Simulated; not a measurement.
Dispersion coefficients C6 (hartree bohr^6) between ground-configuration atoms and ions, from the Casimir-Polder integral (3/pi) of alpha_A(iw) alpha_B(iw). Method: scalar-relativistic Kohn-Sham, PBE, spin-unpolarised, spherical densities, finite nucleus; Fermi nuclear charge, rms radius of each element as measured or else 0.836 A^(1/3) + 0.57 fm; computed with a radial shooting solver on a logarithmic mesh with Libxc functionals. Response by self-consistent Sternheimer equations with the Hartree and adiabatic LDA kernel, the relativistic mass of each level held fixed and spin-orbit coupling left out. For heavy and open-shell atoms this level of theory can miss by tens of per cent.

C6     Rh+     No     Sc    Cr+    Cd+
Rh+  90.41
No   316.0   1471
Sc   292.0   1457   1462
Cr+  76.84  304.8  291.3  68.89
Cd+  106.4  406.2  384.3  93.84  128.6

Static polarisabilities (bohr^3): Rh+ ([Kr] 4d8) 14.44, No ([Rn] 5f14 7s2) 109.2, Sc ([Ar] 3d1 4s2) 118.4, Cr+ ([Ar] 3d5) 17.99, Cd+ ([Kr] 4d10 5s1) 21.54. The combination rule 2 Ca Cb / ((alpha_b/alpha_a) Ca + (alpha_a/alpha_b) Cb) gives 302.9 for Rh+-No, against 316.0 from the integral.

Run times: 5 timed runs behind this needed 0.68 to 2.3 s of wall time each (median 1.2 s), on one thread (processor not recorded).
